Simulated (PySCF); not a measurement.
## Diatomics of Tl with the halogens

PBE0 with double-zeta basis sets in PySCF, for the lowest determinant that a PBE0 search found; no spin–orbit coupling. De refers to high-spin ground-configuration atoms. A positive dipole means M(−)Tl(+).

```tsv
M	basis	state (unpaired electrons)	Re (Å)	ωe (cm⁻¹)	De (eV)	μ (D)
F	def2-SVP	singlet (closed shell)	2.095	512	4.86	3.67
Cl	def2-SVP	singlet (closed shell)	2.519	298	4.33	4.16
Br	def2-SVP	singlet (closed shell)	2.668	195	4.01	4.43
I	def2-SVP	singlet (closed shell)	2.867	149	3.57	4.63
At	def2-SVP	singlet (closed shell)	2.944	126	3.35	4.35
```

(1) By what factor does the bond length vary along the series?

Down a group the atoms grow and get heavier, so bonds lengthen and wavenumbers fall; this series shows no clear exception.

Spin–orbit coupling is left out, which matters for elements this heavy, above all for dissociation energies.

## Answers

(1) At PBE0 it runs from 2.095 Å (TlF) to 2.944 Å (TlAt), a factor of 1.41.
